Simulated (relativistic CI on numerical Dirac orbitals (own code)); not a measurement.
# What each ingredient does to the levels of Pa17+

Base calculation: Dirac-Coulomb-Breit CI, KLI orbitals optimised for each configuration, model QED (radiative potential, 1s self-energy scaled to tabulated hydrogen-like ionisation energies), unscaled Slater integrals.

Configuration list (outside the closed core [Kr] 4d10 4f14): 5s²5p⁶5d⁶, 5s²5p⁶5d⁵5f, 5s²5p⁵5d⁷, 5s²5p⁶5d⁵6s, 5s²5p⁴5d⁸, 5s²5p⁶5d⁵5g, 5s²5p⁶5d⁵6p, 5s5p⁶5d⁷, 5s²5p⁶5d⁴6s², 5s²5p⁶5d⁴5f6s, 5s²5p⁶5d⁵6d, 5p⁶5d⁸, 5s²5p⁶5d⁵7s, 5s5p⁶5d⁵6s², 5s5p⁶5d⁶6s, 5p⁶5d⁷6s. Levels of other configurations are missing.

The lowest level and the first level of each name with at least 55 % of one term (blank where a level has no safe partner in the second run):

| Level | Base (cm⁻¹) | Shift (cm⁻¹) |
| --- | --- | --- |
| 5s²5p⁶5d⁶ ⁵D4 | 0 | 0 |
| 5s²5p⁶5d⁶ ⁵D3 | 56174 | 0 |
| 5s²5p⁶5d⁶ ⁵D1 | 63115 | +1 |
| 5s²5p⁶5d⁶ ³G5 | 78421 | +1 |
| 5s²5p⁶5d⁶ ³H6 | 80562 | -2 |
| 5s²5p⁶5d⁶ ⁵D0 | 130876 | +3 |
| 5s²5p⁶5d⁶ ³H5 | 147606 | 0 |
| 5s²5p⁶5d⁶ ¹I6 | 156650 | -1 |
| 5s²5p⁶5d⁶ ³F4 | 192284 | +8 |
| 5s²5p⁶5d⁶ ¹D2 | 222479 | +19 |
| 5s²5p⁶5d⁶ ¹S0 | 244465 | +20 |
| 5s²5p⁵5d⁷ ⁵G°6 | 804659 | +1009 |

At this charge energies of transitions that change n are usually good to better than 1 %, and those within a shell (Δn = 0) to a few per cent. Terms inside the open d or f shell come out 10 to 20 % too wide with unscaled integrals.

Question: One thing was changed in a second run, which moved the levels as shown. Which?
A. QED terms removed
B. P86 correlation estimate
C. configuration mixing switched off
D. Breit term removed

Answer: B. P86 correlation estimate. A correlation estimate moves all levels of a configuration together before mixing; mixed levels move by a weighted share.

LS names give the leading component of a level, which can be under half, so a name can repeat, a term be missing and a line seem to break the LS rules.

Cost: of two timed runs behind this, the shorter took 4.2 s of wall time and the longer 4.3 s, on one thread (processor not recorded).
